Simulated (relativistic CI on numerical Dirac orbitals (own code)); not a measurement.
# Fm⁷¹⁺: q coefficients and field-shift factors

Calculated at this level of theory: Dirac-Coulomb-Breit CI, separate exchange-only KLI orbitals for each configuration, derivatives by finite differences, unscaled Slater integrals, QED left out (own radial code, finite nucleus).

Configurations in the expansion (outside the closed core [Ar] 3d10): 4s, 4p, 4d, 4f, 5s, 5p, 5d, 5f. Levels of other configurations are missing.

With x = (α/α₀)² − 1 an excitation energy changes as ω = ω₀ + qx; K = 2q/ω₀ is the relative enhancement. Terms are leading LS components, so labels can repeat. The field-shift factor is F = δν/δ⟨r²⟩ for the transition from the lowest level.

Lowest level 4s 2S_1/2.

| Level | ω₀ (cm⁻¹) | q (cm⁻¹) | F (GHz/fm²) |
| --- | --- | --- | --- |
| 4p 2P°_1/2 | 1416415 | 433600 | -28900 |
| 4p 2P°_3/2 | 5532982 | 6.598e+06 | -34000 |
| 4d 2D_3/2 | 7483823 | 6.772e+06 | -33900 |
| 4d 2D_5/2 | 8293279 | 7.634e+06 | -33800 |
| 4f 2F°_5/2 | 10302964 | 7.603e+06 | -33500 |
| 4f 2F°_7/2 | 10553706 | 7.846e+06 | -33500 |
| 5s 2S_1/2 | 18812728 | 4.072e+06 | -17600 |
| 5p 2P°_1/2 | 19506751 | 4.255e+06 | -31100 |
| 5p 2P°_3/2 | 21471781 | 7.149e+06 | -33600 |
| 5d 2D_3/2 | 22416965 | 7.229e+06 | -33500 |
| 5d 2D_5/2 | 22816085 | 7.654e+06 | -33500 |
| 5f 2F°_5/2 | 23719352 | 7.637e+06 | -33400 |
| 5f 2F°_7/2 | 23858375 | 7.773e+06 | -33300 |

At this charge energies of transitions that change n are usually good to better than 1 %, and those within a shell (Δn = 0) to a few per cent.

Task: Which transition from the lowest level has the largest |K|?

Result: 4p 2P°_3/2 at 5532982 cm⁻¹, K = 2.38.
